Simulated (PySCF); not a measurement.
This PySCF input asks for the NMR shieldings of `C(=C)(C)[C@@H](C)C[SiH](F)F`, C6H12F2Si; the geometry comes from GFN2-xTB.

```python
import basis_set_exchange as bse
import numpy as np
from pyscf import gto, dft
from pyscf.prop import nmr

atoms = """
C    -1.068544    1.569372   -0.986870
C    -0.899715    0.384892   -0.419363
C    -1.522725   -0.854119   -0.987468
C    -0.054707    0.236310    0.823484
C    -0.810270   -0.467486    1.951920
C     1.254377   -0.510344    0.513994
Si    2.251701    0.239859   -0.902467
F     2.600066    1.766872   -0.571465
F     3.708899   -0.431331   -0.914084
H    -0.628181    2.464159   -0.581100
H    -1.655716    1.693728   -1.881379
H    -0.777534   -1.634714   -1.128136
H    -1.988009   -0.641965   -1.946550
H    -2.288390   -1.238340   -0.314847
H     0.207589    1.243157    1.164565
H    -1.009513   -1.506384    1.699834
H    -1.756230    0.033732    2.145137
H    -0.219184   -0.448529    2.865073
H     1.028550   -1.557415    0.303447
H     1.869369   -0.512280    1.419178
H     1.749247    0.187770   -2.253376
"""
names = dict.fromkeys(["C", "Si", "F", "H"], "pcSseg-1")
basis = {el: gto.basis.parse(bse.get_basis(n, elements=[el], fmt="nwchem")) for el, n in names.items()}
mol = gto.M(atom=atoms, basis=basis, charge=0, verbose=0)
mf = dft.RKS(mol, xc="PBE0")
mf.grids.level = 2
mf.grids.alignment = dft.numint.BLKSIZE   # the property module wants whole blocks of grid points
mf.conv_tol = 1e-9
mf.kernel()

calc = nmr.RKS(mf)   # GIAO
C = mf.mo_coeff
Co = C[:, mf.mo_occ > 0]
resp = mf.gen_response(singlet=True, hermi=2)
def vind(x):   # induced exchange potential for any number of trial vectors
    d = np.einsum("pi,xij,qj->xpq", C, 2 * x.reshape(-1, C.shape[1], Co.shape[1]), Co, optimize=True)
    return np.einsum("xpq,pi,qj->xij", resp(d - d.transpose(0, 2, 1)), C, Co, optimize=True).ravel()
mo1, _ = nmr.rhf.solve_mo1(calc, with_cphf=vind)
sigma = calc.kernel(mo1)
for i, s in enumerate(sigma):   # ppm
    w = np.linalg.eigvalsh((s + s.T) / 2)
    print("%2d %-2s iso %8.1f  s11 %8.1f  s22 %8.1f  s33 %8.1f" % (i, mol.atom_pure_symbol(i), w.mean(), *w))
```

Problem. Give the expected output.

Solution. 
```
 0 C  iso     67.5  s11    -32.5  s22     95.1  s33    140.0
 1 C  iso     29.1  s11    -95.8  s22     25.3  s33    157.7
 2 C  iso    168.3  s11    158.1  s22    161.1  s33    185.9
 3 C  iso    146.4  s11    137.7  s22    139.7  s33    161.9
 4 C  iso    161.4  s11    144.4  s22    153.5  s33    186.2
 5 C  iso    162.2  s11    144.3  s22    157.3  s33    185.0
 6 Si iso    353.2  s11    318.4  s22    331.5  s33    409.7
 7 F  iso    337.2  s11    268.5  s22    368.9  s33    374.2
 8 F  iso    327.1  s11    249.1  s22    357.6  s33    374.6
 9 H  iso     26.4  s11     22.7  s22     25.7  s33     30.9
10 H  iso     26.6  s11     23.7  s22     25.3  s33     30.9
11 H  iso     30.1  s11     25.4  s22     30.6  s33     34.3
12 H  iso     30.0  s11     26.1  s22     28.4  s33     35.6
13 H  iso     29.8  s11     25.0  s22     29.1  s33     35.4
14 H  iso     29.1  s11     26.3  s22     28.2  s33     32.7
15 H  iso     30.7  s11     27.1  s22     29.9  s33     34.9
16 H  iso     30.6  s11     26.5  s22     27.7  s33     37.6
17 H  iso     30.5  s11     26.3  s22     28.2  s33     37.0
18 H  iso     30.9  s11     27.3  s22     30.9  s33     34.4
19 H  iso     30.6  s11     26.2  s22     29.7  s33     35.9
20 H  iso     26.8  s11     22.6  s22     26.1  s33     31.9
```

These numbers come from an equivalent density-fitted implementation of the same equations, which agrees with the script to about 0.01 ppm for H and up to a few tenths of a ppm for heavy atoms, so last digits may differ.

Problem. Turn these shieldings into chemical shifts. δ = σ(ref) − σ, references computed at the same level: TMS for $^{13}$C (186.93 ppm) and $^{29}$Si (349.16 ppm) and $^{1}$H (31.72 ppm); $^{19}$F (170.95 ppm) vs CFCl3.

Solution. Averaging equivalent atoms: C 1: 157.8; C 0: 119.4; C 3: 40.5; C 4: 25.6; C 5: 24.7; C 2: 18.6; Si 6: -4.0; F 8: -156.2; F 7: -166.3; H 9: 5.31; H 10: 5.09; H 20: 4.87; H 14: 2.66; H 11/12/13: 1.74; H 19: 1.16; H 15/16/17: 1.13; H 18: 0.87 ppm. Unscaled 19F shifts against computed CFCl3 carry errors that often reach 10 to 50 ppm.

Size and cost of the density-fitted run: 220 basis functions, 63 s wall time on 1 thread of an Arm Neoverse V1, shared host; peak memory 0.9 GiB.
